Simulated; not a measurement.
Trend from Cr3+ to Sg3+: ionisation energy by Delta-SCF between NIST ground configurations, and size. All-electron calculation, Dirac Kohn-Sham, PBE, spin-unpolarised, spherical densities, finite nucleus; open shells fill j = l - 1/2 first; Fermi nuclear charge, rms radius of each element as measured or else 0.836 A^(1/3) + 0.57 fm. Program: a radial shooting solver on a logarithmic mesh with Libxc functionals.

| species | configuration | configuration of the ion | IE (eV) | NIST (eV) | kind | -e(HOMO) (eV) | r at 0.001 e/bohr^3 (bohr) |
|---|---|---|---|---|---|---|---|
| Cr3+ | [Ar] 3d3 | [Ar] 3d2 | 48.405 | 49.16 | semi-emp. | 39.157 (3d3/2) | 2.79 |
| Mo3+ | [Kr] 4d3 | [Kr] 4d2 | 39.626 | 40.3 | semi-emp. | 33.006 (4d3/2) | 3.29 |
| W3+ | [Xe] 4f14 5d3 | [Xe] 4f14 5d2 | 37.607 | 38.2 | semi-emp. | 31.430 (5d3/2) | 3.41 |
| Sg3+ | [Rn] 5f14 6d3 | [Rn] 5f14 6d2 | 35.337 | 35.5 | semi-emp. | 29.757 (6d3/2) | 3.61 |

Reference values: NIST Atomic Spectra Database (exp. = measured, semi-emp. = semi-empirical, theory = theoretical value adopted there). Spin polarisation and multiplet splitting are left out, so open shells lie too high by an amount that depends on their filling.

Beside tabulated values, note that spin-unpolarised runs miss the spin-polarisation part of the exchange energy of open shells.

Cost: 8 timed runs behind this took 0.1 to 0.28 s of wall time each (median 0.18 s), on one thread (processor not recorded).
